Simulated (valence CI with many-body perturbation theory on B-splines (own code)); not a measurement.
**Forbidden lines of Es⁵⁷⁺**

Level of theory: relativistic CI+MBPT: six valence electrons over a frozen Dirac-Fock core [Kr], a basis of 7 s, 7 p, 8 d, 6 f, 4 g, 1 h functions for each j, with the one-electron correlation potential Σ1, the two-electron term Σ2, the three-electron term Σ3, Breit, model QED; selected CI, second order for the rest, scaled by the run's own slope (own B-spline code, finite nucleus).

No measured spectrum was set against this ion. As an estimate, large intervals hold to a few tenths of a per cent, small ones and those within an open d or f shell to about a per cent. Among the levels kept, up to 690 cm⁻¹ of a level comes from second order outside the variational space, and about a tenth of that is noise between levels of different J, which matters for small intervals. The list stops below the first excitations out of the core. Only levels of the ground parity were solved; by the run's estimate the other parity begins above the list, which can be wrong where configurations are misplaced.

Lines 51 to 88 of 88 in falling wavelength, among levels below 1682800 cm⁻¹, chosen from the decays that carry over 1 % of a level's rate. Wavelengths and rates use the calculated energies. Electric multipoles are in the length gauge with retardation, E1 and E2 with the static RPA response of the core. M1 uses the relativistic operator with retardation. Weak lines are less certain than strong ones. Lines between different terms over intervals too small for the method are left out, as are lines whose strength nearly cancels. The highest levels of a list are the least certain. Branching is blank where the lifetime is uncertain.

Levels are named by their leading jj configuration (3d3/2^4 stands for four electrons in 3d with j = 3/2), which in mixed levels can hold well under half, so a name can repeat and another be missing. Letters in brackets count levels of one name in rising energy.

| λ vac (nm) | Upper | Lower | Type | A (s⁻¹) | Branch % |
| --- | --- | --- | --- | --- | --- |
| 14.62 | (4d3/2^2 4d5/2^4) J=4 [a] | (4d3/2^3 4d5/2^3) J=4 [a] | M1 | 7.64e+06 | 79.2 |
| 14.61 | (4d3/2^2 4d5/2^4) J=6 | (4d3/2^3 4d5/2^3) J=5 | M1 | 9.87e+05 | 30.0 |
| 14.57 | (4d3/2^2 4d5/2^4) J=4 [c] | (4d3/2^3 4d5/2^3) J=3 [c] | M1 | 2.27e+06 | 45.8 |
| 14.54 | (4d3/2^2 4d5/2^4) J=2 [b] | (4d3/2^3 4d5/2^3) J=2 [a] | M1 | 2.61e+06 | 49.8 |
| 14.48 | (4d3/2^2 4d5/2^4) J=4 [c] | (4d3/2^3 4d5/2^3) J=4 [b] | M1 | 1.72e+06 | 34.7 |
| 14.41 | (4d3/2^2 4d5/2^4) J=3 [a] | (4d3/2^3 4d5/2^3) J=4 [a] | M1 | 3.16e+06 | 34.0 |
| 14.34 | (4d3/2^2 4d5/2^4) J=3 [a] | (4d3/2^3 4d5/2^3) J=3 [a] | M1 | 3.78e+06 | 40.8 |
| 14.15 | (4d3/2^2 4d5/2^4) J=5 | (4d3/2^3 4d5/2^3) J=4 [a] | M1 | 3.36e+05 | 5.8 |
| 14.02 | (4d3/2^3 4d5/2^3) J=0 | (4d3/2^4 4d5/2^2) J=2 | E2 | 2.80e+04 |  |
| 13.99 | (4d3/2^2 4d5/2^4) J=4 [b] | (4d3/2^3 4d5/2^3) J=5 | M1 | 3.10e+06 | 67.5 |
| 13.99 | (4d3/2^3 4d5/2^3) J=3 [b] | (4d3/2^4 4d5/2^2) J=4 | M1 | 1.47e+06 | 72.6 |
| 13.92 | (4d3/2^2 4d5/2^4) J=1 | (4d3/2^3 4d5/2^3) J=1 [a] | M1 | 2.82e+06 | 35.7 |
| 13.60 | (4d3/2^2 4d5/2^4) J=2 [c] | (4d3/2^3 4d5/2^3) J=3 [b] | M1 | 2.81e+05 | 3.4 |
| 13.58 | (4d3/2^2 4d5/2^4) J=3 [b] | (4d3/2^3 4d5/2^3) J=4 [a] | M1 | 4.63e+05 | 7.2 |
| 13.53 | (4d3/2^2 4d5/2^4) J=2 [b] | (4d3/2^3 4d5/2^3) J=1 [a] | M1 | 1.22e+05 | 2.3 |
| 13.47 | (4d3/2^3 4d5/2^3) J=1 [b] | (4d3/2^4 4d5/2^2) J=2 | M1 | 1.66e+05 | 6.2 |
| 13.44 | (4d3/2^2 4d5/2^4) J=2 [c] | (4d3/2^3 4d5/2^3) J=2 [a] | M1 | 3.60e+05 | 4.4 |
| 13.40 | (4d3/2^3 4d5/2^3) J=4 [b] | (4d3/2^4 4d5/2^2) J=2 | E2 | 1.28e+03 | 1.5 |
| 13.32 | (4d3/2^3 4d5/2^3) J=3 [c] | (4d3/2^4 4d5/2^2) J=2 | M1 | 7.06e+05 | 54.8 |
| 13.32 | (4d3/2^3 4d5/2^3) J=2 [b] | (4d3/2^4 4d5/2^2) J=2 | M1 | 4.15e+05 | 94.2 |
| 13.20 | (4d3/2^2 4d5/2^4) J=4 [b] | (4d3/2^3 4d5/2^3) J=3 [a] | M1 | 3.96e+05 | 8.6 |
| 13.19 | (4d3/2^2 4d5/2^4) J=4 [c] | (4d3/2^3 4d5/2^3) J=3 [b] | M1 | 7.10e+04 | 1.4 |
| 13.16 | (4d3/2^2 4d5/2^4) J=2 [d] | (4d3/2^3 4d5/2^3) J=2 [b] | M1 | 2.62e+05 | 6.2 |
| 13.16 | (4d3/2^2 4d5/2^4) J=2 [d] | (4d3/2^3 4d5/2^3) J=3 [c] | M1 | 1.16e+06 | 27.6 |
| 13.12 | (4d3/2^2 4d5/2^4) J=2 [b] | (4d3/2^3 4d5/2^3) J=3 [a] | M1 | 6.64e+05 | 12.7 |
| 13.02 | (4d3/2^2 4d5/2^4) J=2 [d] | (4d3/2^3 4d5/2^3) J=1 [b] | M1 | 1.32e+06 | 31.4 |
| 12.78 | (4d3/2^3 4d5/2^3) J=4 [b] | (4d3/2^4 4d5/2^2) J=4 | M1 | 7.52e+04 | 85.2 |
| 12.78 | (4d3/2^3 4d5/2^3) J=4 [b] | (4d3/2^4 4d5/2^2) J=4 | E2 | 6.44e+03 | 7.3 |
| 12.71 | (4d3/2^3 4d5/2^3) J=3 [c] | (4d3/2^4 4d5/2^2) J=4 | M1 | 5.76e+05 | 44.7 |
| 12.70 | (4d3/2^3 4d5/2^3) J=2 [b] | (4d3/2^4 4d5/2^2) J=4 | E2 | 1.30e+04 | 3.0 |
| 12.22 | (4d3/2^2 4d5/2^4) J=2 [c] | (4d3/2^3 4d5/2^3) J=3 [a] | M1 | 6.07e+05 | 7.4 |
| 12.02 | (4d3/2^2 4d5/2^4) J=2 [d] | (4d3/2^3 4d5/2^3) J=3 [b] | M1 | 8.80e+05 | 20.9 |
| 11.93 | (4d3/2^2 4d5/2^4) J=4 [c] | (4d3/2^3 4d5/2^3) J=4 [a] | M1 | 5.07e+05 | 10.2 |
| 11.90 | (4d3/2^2 4d5/2^4) J=2 [d] | (4d3/2^3 4d5/2^3) J=2 [a] | M1 | 2.84e+05 | 6.8 |
| 11.89 | (4d3/2^2 4d5/2^4) J=4 [c] | (4d3/2^3 4d5/2^3) J=3 [a] | M1 | 3.41e+05 | 6.9 |
| 11.73 | (4d3/2^2 4d5/2^4) J=0 [b] | (4d3/2^3 4d5/2^3) J=1 [b] | M1 | 5.23e+06 | 96.6 |
| 11.22 | (4d3/2^2 4d5/2^4) J=2 [d] | (4d3/2^3 4d5/2^3) J=1 [a] | M1 | 2.09e+05 | 5.0 |
| 10.24 | (4d3/2^2 4d5/2^4) J=0 [b] | (4d3/2^3 4d5/2^3) J=1 [a] | M1 | 9.68e+04 | 1.8 |

The calculation behind this took 21 min on one thread of Intel Xeon at 2.3 GHz. The host was shared with other jobs.
